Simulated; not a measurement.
Input (PBE0/def2-TZVPD):

Input:
```yaml
crystal:
  periodic: [false, false, false]
  atoms:
    - {symbol: Ga, position_ang: [-0.00000000, -0.00000000, -0.75169122]}
    - {symbol: Cl, position_ang: [0.00000000, 0.00000000, 1.37073104]}
basis:
  gaussian:
    orbitals: def2-TZVPD
hamiltonian:
  xc: {name: PBE0}
total_charge: 1
magnetization: {spin_polarized: true, initial_magnetization: 1}
output: {forces: true}
```

Output:

```
WARN dft: RAYON_NUM_THREADS=1 ignored (pool sized by the plan → 1); use --threads N
Functional definition: PBE0
integrals: 0.03 GiB planned
732 factors; their error is unknown
mean field: 0.44 GiB planned
mean field evaluation 1: about -64874.9656 eV, gradient 3.5e1 eV
mean field evaluation 2: about -64817.8360 eV, gradient 9.6e1 eV
mean field evaluation 4: about -64881.6705 eV, gradient 5.2e0 eV
mean field evaluation 8: about -64881.8470 eV, gradient 5.4e-2 eV
mean field evaluation 16: about -64882.0462 eV, gradient 4.3e-5 eV
mean field -64882.04617183 eV, -2384.3712181842 hartree, gradient 4.3e-5 eV, S^2 0.755754; 0 other end points of the search recorded, 0 dependent functions left out
the calculation of the forces begins
reference -64882.04619914 eV, -2384.3712191880 hartree; 24, 23 occupied and 76, 77 virtual orbitals, 732 factors
Total energy: -64882.04619914 eV, -2384.3712191880 hartree
Atom 0 at    -0.000000    -0.000000    -0.751691 Å, force    -0.000000    -0.000000     0.481002 eV/Å
Atom 1 at     0.000000     0.000000     1.370731 Å, force     0.000000     0.000000    -0.481002 eV/Å
Dipole moment:     0.000000    -0.000000    -0.672033 e Å
```
